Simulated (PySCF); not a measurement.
Species: C3H6FOSi (doublet state).
Geometry (GFN2-xTB, Å), atoms numbered from 1 in this order:
```
atom  x, y, z in Å
C1    -1.9406   -0.1736    0.2456
O2    -0.8288   -0.3226    1.1067
C3     0.3487    0.2334    0.7674
Si4    1.9407   -0.5969    0.2482
C5     0.7454    0.7566   -0.5387
F6    -0.0263    0.6043   -1.6777
H7    -1.8261   -0.7881   -0.6519
H8    -2.8094   -0.5094    0.8098
H9    -2.0744    0.8692   -0.0539
H10    3.1345   -0.0358    0.8472
H11    2.1563   -1.7883   -0.5607
H12    1.1814    1.7504   -0.5681
```

The hyperfine couplings belong to this conformer and change with its torsions.

As a line formula: `CO[C]1[SiH2][C@H]1F` [radical].

Computed with UKS B3LYP, pcH-1 on C F H O Si, non-relativistic, mean-field spin-orbit, GIAO in PySCF. One conformer (not necessarily the lowest) at the GFN2-xTB geometry, without solvent, vibrations or thermal averaging. Couplings are sensitive to structure, and on GFN2-xTB geometries they can be far from those on DFT ones. No stability test was run, so a lower SCF solution isn't excluded.

**Question.** Match the computed a_iso(13C) values +192.2, -16.0, -1.2 MHz with the sites C1; C3; C5.

**Answer.** 
```csv
site,a_iso (MHz),ρ(0) (bohr⁻³),position,distance from C3 (Å),spin population,largest |T| (MHz)
C1,-1.2,-0.0011,2 bonds from C3,2.38,-0.01,2.5
C3,+192.2,+0.1709,largest spin population,0.00,+0.54,93.4
C5,-16.0,-0.0143,1 bond from C3,1.46,-0.03,5.4
```

**Question.** The isotropic 1H couplings, averaged over equivalent nuclei, are +88.3, +26.4, +9.5, -8.6 MHz. Assign them to H7/H8/H9; H10; H11; H12.

**Answer.** 
| site | a_iso (MHz) | ρ(0) (bohr⁻³) | position | distance from C3 (Å) | bound to | spin population there | largest \|T\| (MHz) |
| --- | --- | --- | --- | --- | --- | --- | --- |
| H7/H8/H9 | +9.5 | +0.0021 | 3 bonds from C3 | 2.89 | C1 | -0.01 | 5.0 |
| H10 | -8.6 | -0.0019 | 2 bonds from C3, on Si4 of spin population +0.31 | 2.80 | Si4 | +0.31 | 5.5 |
| H11 | +26.4 | +0.0059 | 2 bonds from C3, on Si4 of spin population +0.31 | 3.02 | Si4 | +0.31 | 5.5 |
| H12 | +88.3 | +0.0197 | 2 bonds from C3 | 2.19 | C5 | -0.03 | 7.1 |

ρ(0) is the spin density at the nucleus and T the dipolar tensor; a_iso includes a spin–orbit part; entries for several nuclei are means. The Mulliken spin populations are largest on C3 (+0.54), Si4 (+0.31) and O2 (+0.13). The angles at C3 add up to 328.1°, so it is pyramidal.

Nuclei that the bonding pattern makes equivalent are averaged, as if the motion that swaps them (rotation, inversion, ring flip) were fast. The three 1H nuclei of mean +9.5 MHz run from -1.3 to 19.4 MHz in the frozen geometry.

The SMILES `CO[C]1[SiH2][C@H]1F` draws the unpaired electron on C3, whose computed spin population is only +0.54.

On one thread, Arm Neoverse V1 (aarch64), no GPU, shared host, this took 46 s wall (with the writing of density and orbital grids) and 0.77 GiB of memory at its peak.
